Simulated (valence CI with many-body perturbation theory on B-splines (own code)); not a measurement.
## Level structure of No⁷⁰⁺

Calculated by configuration interaction combined with many-body perturbation theory (CI+MBPT): four valence electrons over a frozen Dirac-Fock core [Ar] 3d10, a basis of 11 s, 11 p, 9 d, 7 f, 5 g, 2 h, 1 i functions for each j, with the one-electron correlation potential Σ1 (screened to all orders), the two-electron term Σ2, the three-electron term Σ3, Breit, model QED; selected single and double excitations, second order for the rest (own B-spline code, finite nucleus).

No measured spectrum was set against this ion. As an estimate, large intervals hold to a few tenths of a per cent, small ones and those within an open d or f shell to about a per cent.

Levels 1 to 45 of 71, with energies above the lowest level, (4s^2 4p1/2^2) J=0. "Leading %" is the weight of the configuration and term that name the level; weights of strongly mixed levels are sums over their largest components and can fall short. In the jj column 3d3/2^4 stands for four electrons in 3d with j = 3/2.

| No. | Configuration | Term | J | E (eV) | Leading % | Second component | g | Leading jj |
| --- | --- | --- | --- | --- | --- | --- | --- | --- |
| 1 | 4s²4p² | ³P | 0 | 0.0 | 68 | 32 % 4s²4p² ¹S |  | 4s^2 4p1/2^2 (100 %) |
| 2 | 4s²4p² | ³P | 1 | 546.4 | 100 |  | 1.491 | 4s^2 4p1/2 4p3/2 (100 %) |
| 3 | 4s²4p² | ¹D | 2 | 552.8 | 66 | 34 % 4s²4p² ³P | 1.158 | 4s^2 4p1/2 4p3/2 (100 %) |
| 4 | 4s4p³ | ³P° | 2 | 725.5 | 49 | 24 % 4s4p³ ⁵S° | 1.506 | 4s 4p1/2^2 4p3/2 (99 %) |
| 5 | 4s4p³ | ³D° | 1 | 747.7 | 30 | 30 % 4s4p³ ¹P° | 1.114 | 4s 4p1/2^2 4p3/2 (94 %) |
| 6 | 4s²4p4d | ³F° | 2 | 802.1 | 75 | 20 % 4s²4p4d ¹D° | 0.752 | 4s^2 4p1/2 4d3/2 (100 %) |
| 7 | 4s²4p4d | ³D° | 1 | 833.0 | 48 | 30 % 4s²4p4d ¹P° | 0.842 | 4s^2 4p1/2 4d3/2 (94 %) |
| 8 | 4s²4p4d | ³P° | 2 | 925.1 | 47 | 34 % 4s²4p4d ³D° | 1.282 | 4s^2 4p1/2 4d5/2 (99 %) |
| 9 | 4s²4p4d | ³F° | 3 | 927.1 | 48 | 30 % 4s²4p4d ¹F° | 1.102 | 4s^2 4p1/2 4d5/2 (99 %) |
| 10 | 4s4p²4d | ³D | 1 | 983.2 | 47 | 35 % 4s4p²4d ⁵F | 0.467 | 4s 4p1/2^2 4d3/2 (100 %) |
| 11 | 4s4p²4d | ³D | 2 | 989.7 | 30 | 16 % 4s4p²4d ⁵F | 1.110 | 4s 4p1/2^2 4d3/2 (99 %) |
| 12 | 4s4p²4d | ³D | 3 | 1102.0 | 38 | 17 % 4s4p²4d ⁵D | 1.331 | 4s 4p1/2^2 4d5/2 (98 %) |
| 13 | 4s²4p² | ³P | 2 | 1104.4 | 65 | 34 % 4s²4p² ¹D | 1.316 | 4s^2 4p3/2^2 (98 %) |
| 14 | 4s4p²4d | ³D | 2 | 1114.9 | 25 | 24 % 4s4p²4d ³F | 1.039 | 4s 4p1/2^2 4d5/2 (98 %) |
| 15 | 4s²4p² | ¹S | 0 | 1119.0 | 67 | 32 % 4s²4p² ³P |  | 4s^2 4p3/2^2 (99 %) |
| 16 | 4s²4p4f | ³G | 3 | 1196.8 | 73 | 19 % 4s²4p4f ¹F | 0.814 | 4s^2 4p1/2 4f5/2 (100 %) |
| 17 | 4s²4p4f | ³F | 2 | 1207.4 | 45 | 32 % 4s²4p4f ¹D | 0.877 | 4s^2 4p1/2 4f5/2 (99 %) |
| 18 | 4s²4p4f | ³D | 3 | 1236.9 | 53 | 30 % 4s²4p4f ³F | 1.194 | 4s^2 4p1/2 4f7/2 (98 %) |
| 19 | 4s²4p4f | ³G | 4 | 1237.5 | 42 | 32 % 4s²4p4f ¹G | 1.075 | 4s^2 4p1/2 4f7/2 (100 %) |
| 20 | 4s4p³ | ³D° | 2 | 1263.7 | 49 | 48 % 4s4p³ ⁵S° | 1.551 | 4s 4p1/2 4p3/2^2 (98 %) |
| 21 | 4s4p³ | ³D° | 3 | 1278.4 | 98 |  | 1.318 | 4s 4p1/2 4p3/2^2 (98 %) |
| 22 | 4s4p³ | ³P° | 0 | 1286.9 | 95 | 5 % 4s²4p4d ³P° |  | 4s 4p1/2 4p3/2^2 (95 %) |
| 23 | 4s4p³ | ³P° | 1 | 1300.1 | 39 | 21 % 4s4p³ ³S° | 1.302 | 4s 4p1/2 4p3/2^2 (95 %) |
| 24 | 4s4p³ | ¹D° | 2 | 1301.2 | 70 | 14 % 4s4p³ ³D° | 1.083 | 4s 4p1/2 4p3/2^2 (92 %) |
| 25 | 4s4p³ | ³S° | 1 | 1304.0 | 33 | 27 % 4s4p³ ³P° | 1.332 | 4s 4p1/2 4p3/2^2 (99 %) |
| 26 | 4s²4p4d | ³D° | 2 | 1374.5 | 46 | 19 % 4s²4p4d ¹D° | 1.031 | 4s^2 4p3/2 4d3/2 (87 %) |
| 27 | 4s²4p4d | ³F° | 3 | 1376.6 | 50 | 37 % 4s²4p4d ¹F° | 1.071 | 4s^2 4p3/2 4d3/2 (98 %) |
| 28 | 4s²4p4d | ³P° | 0 | 1377.7 | 95 | 5 % 4s4p³ ³P° |  | 4s^2 4p3/2 4d3/2 (95 %) |
| 29 | 4s²4p4d | ³P° | 1 | 1377.8 | 53 | 37 % 4s²4p4d ³D° | 1.088 | 4s^2 4p3/2 4d3/2 (95 %) |
| 30 | 4s4p²4f | ³F° | 2 | 1379.3 | 42 | 30 % 4s4p²4f ⁵G° | 0.665 | 4s 4p1/2^2 4f5/2 (94 %) |
| 31 | 4s4p²4f | ³F° | 3 | 1381.6 | 30 | 14 % 4s4p²4f ³G° | 1.054 | 4s 4p1/2^2 4f5/2 (98 %) |
| 32 | 4s4p²4f | ³F° | 4 | 1415.6 | 39 | 18 % 4s4p²4f ⁵D° | 1.248 | 4s 4p1/2^2 4f7/2 (100 %) |
| 33 | 4s4p²4f | ³F° | 3 | 1421.7 | 25 | 23 % 4s4p²4f ³G° | 1.012 | 4s 4p1/2^2 4f7/2 (98 %) |
| 34 | 4s²4p4d | ³F° | 4 | 1465.2 | 99 |  | 1.239 | 4s^2 4p3/2 4d5/2 (99 %) |
| 35 | 4s²4p4d | ³P° | 2 | 1474.4 | 43 | 43 % 4s²4p4d ¹D° | 1.218 | 4s^2 4p3/2 4d5/2 (98 %) |
| 36 | 4p⁴ | ³P | 2 | 1478.8 | 58 | 28 % 4p⁴ ¹D | 1.304 | 4p1/2^2 4p3/2^2 (87 %) |
| 37 | 4s²4p4d | ³D° | 3 | 1491.8 | 65 | 32 % 4s²4p4d ¹F° | 1.212 | 4s^2 4p3/2 4d5/2 (98 %) |
| 38 | 4p⁴ | ¹S | 0 | 1492.1 | 55 | 29 % 4p⁴ ³P |  | 4p1/2^2 4p3/2^2 (84 %) |
| 39 | 4s²4p4d | ¹P° | 1 | 1497.5 | 62 | 26 % 4s²4p4d ³P° | 1.071 | 4s^2 4p3/2 4d5/2 (98 %) |
| 40 | 4s4p²4d | ⁵D | 1 | 1514.8 | 49 | 23 % 4s4p²4d ⁵F | 1.108 | 4s 4p1/2 4p3/2 4d3/2 (100 %) |
| 41 | 4s4p²4d | ⁵D | 0 | 1515.1 | 78 | 12 % 4s4p²4d ³P |  | 4s 4p1/2 4p3/2 4d3/2 (92 %) |
| 42 | 4s4p²4d | ⁵F | 2 | 1515.8 | 43 | 15 % 4s4p²4d ³F | 1.068 | 4s 4p1/2 4p3/2 4d3/2 (94 %) |
| 43 | 4s4p²4d | ⁵F | 3 | 1520.3 | 41 | 35 % 4s4p²4d ³F | 1.117 | 4s 4p1/2 4p3/2 4d3/2 (99 %) |
| 44 | 4s4p²4d | ³G | 4 | 1533.9 | 33 | 20 % 4s4p²4d ¹G | 1.143 | 4s 4p1/2 4p3/2 4d3/2 (98 %) |
| 45 | 4s4p²4d | ³F | 2 | 1545.1 | 62 | 11 % 4s4p²4d ³P | 0.925 | 4s 4p1/2 4p3/2 4d3/2 (95 %) |

The ionisation energy to 4s²4p ²P°1/2 of the next ion comes out as 5753.8 eV (NIST: 5750 ± 60 eV (theoretical)). All 71 levels together are meant to be complete up to 1722.3 eV.

Cost: the run behind this took 3 min of wall time on one thread of Intel Xeon 6975P-C (Granite Rapids). The host was shared with other jobs, which can slow a run.
